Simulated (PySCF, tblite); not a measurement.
Isomers of C5H13FSi, one GFN2-xTB conformer each. Single-point energies are computed at PBE0/pcSseg-1 (PySCF, gas phase, no added dispersion term), electronic only.

Question: Rank them by PBE0/pcSseg-1 energy, lowest first (kcal/mol).
A. `[CH3:1][SiH2:2][C@@H:3]([CH3:4])[CH2:5][CH2:6][F:7]` with C1–Si2–C3–C4 -73°, Si2–C3–C5–C6 61°, C3–C5–C6–F7 -75°
B. `[CH3:1][CH:2]([CH3:3])[CH2:4][CH2:5][SiH2:6][F:7]` with C1–C2–C4–C5 -63°, C2–C4–C5–Si6 -58°, C4–C5–Si6–F7 85°
C. `[CH3:1][CH2:2][CH2:3][Si@H:4]([F:5])[CH2:6][CH3:7]` with C1–C2–C3–Si4 178°, C2–C3–Si4–F5 -59°, C3–Si4–C6–C7 -68°
D. `[CH3:1][C@H:2]([F:3])[CH2:4][CH2:5][CH2:6][SiH3:7]` with C1–C2–C4–C5 -177°, C2–C4–C5–C6 180°, C4–C5–C6–Si7 179°
E. `[CH3:1][CH2:2][CH2:3][C@@H:4]([SiH3:5])[CH2:6][F:7]` with C1–C2–C3–C4 -174°, C2–C3–C4–Si5 164°, C3–C4–C6–F7 -69°
F. `[CH3:1][CH:2]([CH3:3])[C@H:4]([F:5])[CH2:6][SiH3:7]` with C1–C2–C4–F5 179°, C2–C4–C6–Si7 57°
G. `[CH3:1][CH2:2][C:3]([CH3:4])([CH3:5])[SiH2:6][F:7]` with C1–C2–C3–C4 178°, C2–C3–Si6–F7 45°
H. `[CH3:1][SiH2:2][CH2:3][CH2:4][C@H:5]([CH3:6])[F:7]` with C1–Si2–C3–C4 178°, Si2–C3–C4–C5 -179°, C3–C4–C5–C6 -177°

Answer: C (0.0), B (9.2), G (11.7), H (39.7), A (46.2), D (49.0), F (49.5), E (55.2).

As drawn, the lowest has an Si–F bond, which the highest lacks. Neighbours under 2.5 kcal/mol apart (C[C@H](F)CCC[SiH3] and CC(C)[C@H](F)C[SiH3]) can change places with a better method, another conformer or zero-point energy. GFN2-xTB itself gives, in the same order: 9.3, 0.0, 1.2, 46.4, 49.1, 41.4, 39.5, 43.5. GFN2-xTB puts CC(C)CC[SiH2]F lowest instead; measured from each level's own lowest isomer, the values differ by up to 11.7 kcal/mol (CCC[C@@H]([SiH3])CF: 43.5 against 55.2).

Which frontier levels, dipoles and rotational constants go with these structures?

| SMILES | HOMO (eV, PBE0/pcSseg-1) | LUMO (eV) | dipole (D) | A, B, C (MHz) |
| --- | --- | --- | --- | --- |
| CCC[Si@H](F)CC | -8.12 | 0.85 | 1.92 | 3154, 1050, 842.7 |
| CC(C)CC[SiH2]F | -8.52 | 0.51 | 1.85 | 3289, 1165, 1049 |
| CCC(C)(C)[SiH2]F | -8.09 | 0.41 | 1.87 | 2322, 1747, 1403 |
| C[SiH2]CC[C@H](C)F | -8.20 | 1.17 | 1.47 | 5567, 750.3, 695.4 |
| C[SiH2][C@@H](C)CCF | -8.02 | 1.19 | 1.94 | 2250, 1740, 1201 |
| C[C@H](F)CCC[SiH3] | -8.33 | 0.91 | 1.99 | 6198, 683.4, 641.8 |
| CC(C)[C@H](F)C[SiH3] | -8.50 | 0.98 | 1.78 | 2909, 1383, 1136 |
| CCC[C@@H]([SiH3])CF | -8.20 | 0.89 | 1.88 | 2853, 1143, 919.5 |

What happens when harmonic zero-point energies from GFN2-xTB frequencies are added?

```json
{"SMILES": "CCC[Si@H](F)CC", "ZPE (kcal/mol)": "106.4", "electronic (kcal/mol)": "0.0", "with ZPE (kcal/mol)": "0.0"}
{"SMILES": "CC(C)CC[SiH2]F", "ZPE (kcal/mol)": "105.5", "electronic (kcal/mol)": "9.2", "with ZPE (kcal/mol)": "8.3"}
{"SMILES": "CCC(C)(C)[SiH2]F", "ZPE (kcal/mol)": "105.3", "electronic (kcal/mol)": "11.7", "with ZPE (kcal/mol)": "10.6"}
{"SMILES": "C[SiH2]CC[C@H](C)F", "ZPE (kcal/mol)": "103.9", "electronic (kcal/mol)": "39.7", "with ZPE (kcal/mol)": "37.2"}
{"SMILES": "C[SiH2][C@@H](C)CCF", "ZPE (kcal/mol)": "104.4", "electronic (kcal/mol)": "46.2", "with ZPE (kcal/mol)": "44.2"}
{"SMILES": "C[C@H](F)CCC[SiH3]", "ZPE (kcal/mol)": "103.2", "electronic (kcal/mol)": "49.0", "with ZPE (kcal/mol)": "45.8"}
{"SMILES": "CC(C)[C@H](F)C[SiH3]", "ZPE (kcal/mol)": "103.3", "electronic (kcal/mol)": "49.5", "with ZPE (kcal/mol)": "46.4"}
{"SMILES": "CCC[C@@H]([SiH3])CF", "ZPE (kcal/mol)": "103.5", "electronic (kcal/mol)": "55.2", "with ZPE (kcal/mol)": "52.3"}
```

The zero-point energies span 3.2 kcal/mol. The order is unchanged.

Wall-clock times with 20 atoms in the input: PBE0/pcSseg-1 NMR shielding in PySCF (8 runs), 42 to 71 s each. They ran on one thread of Arm Neoverse N1 or Arm Neoverse V1. Each time covers all that its run computed. The hosts were shared with other jobs, which can slow a run.
